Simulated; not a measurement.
Intended: C4H10As (SMILES [CH2]C(C)(C)[AsH2]), doublet, at a GFN2-xTB geometry, the program with B3LYP/3-21G.

The program was given this input:
Input:
```yaml
crystal:
  periodic: [false, false, false]
  atoms:
    - {symbol: C, position_ang: [-1.39971709, -0.02774727, 1.36922598]}
    - {symbol: C, position_ang: [-0.97812280, 0.12996158, 0.02429981]}
    - {symbol: C, position_ang: [-1.15233389, 1.53356131, -0.53733861]}
    - {symbol: C, position_ang: [-1.49034675, -0.93643955, -0.93293301]}
    - {symbol: As, position_ang: [1.18561052, -0.16271413, 0.00291320]}
    - {symbol: H, position_ang: [-1.39896124, 0.80490829, 2.04952295]}
    - {symbol: H, position_ang: [-1.64575139, -0.99849019, 1.76069133]}
    - {symbol: H, position_ang: [-2.21201114, 1.76154937, -0.65414947]}
    - {symbol: H, position_ang: [-0.67256403, 1.62200928, -1.51394067]}
    - {symbol: H, position_ang: [-0.71436310, 2.27203018, 0.13412416]}
    - {symbol: H, position_ang: [-1.00997176, -0.84356970, -1.90882687]}
    - {symbol: H, position_ang: [-2.56686577, -0.83152136, -1.06945470]}
    - {symbol: H, position_ang: [-1.28979208, -1.93286927, -0.53933096]}
    - {symbol: H, position_ang: [1.39548342, 0.69269203, 1.21828712]}
    - {symbol: H, position_ang: [1.11277329, -1.37318878, 0.88741642]}
basis:
  gaussian:
    orbitals: 3-21G.json
hamiltonian:
  xc: b3lyp
```
The basis file holds 3-21G in the JSON format of the Basis Set Exchange.

The log (banner, timings and long lists left out):

```
Functional definition: B3LYP
905 factors; integrals over basis functions are off by at most 1.0e-3 eV
mean field evaluation 1: about -64828.6168 eV, gradient 5.3e1 eV
mean field evaluation 2: about -64828.6380 eV, gradient 5.3e1 eV
mean field evaluation 4: about -64834.9706 eV, gradient 1.6e1 eV
mean field evaluation 8: about -64836.1054 eV, gradient 4.3e-1 eV
mean field evaluation 16: about -64836.1075 eV, gradient 4.0e-5 eV
mean field -64836.10752847 eV, -2382.6830041791 hartree, gradient 4.0e-5 eV, S^2 0.750000; 0 other end points of the search recorded, 0 dependent functions left out
reference -64836.10777162 eV, -2382.6830131148 hartree; 34, 33 occupied and 45, 46 virtual orbitals, 905 factors
Total energy: -64836.10777162 eV, -2382.6830131148 hartree
```

Problem. What went wrong, and how is it mended?

Solution. The magnetization block was left out for an open shell. The run ends without an error, but with the result of another method (restricted open-shell): -2382.68301 Eh against -2382.68474 Eh for the correct input (1.08 kcal/mol). Signs: <S^2> 0.75 in place of 0.76. Mend: spin_polarized with the unpaired electrons.
```diff
   xc: b3lyp
+magnetization: {spin_polarized: true, initial_magnetization: 1}
```
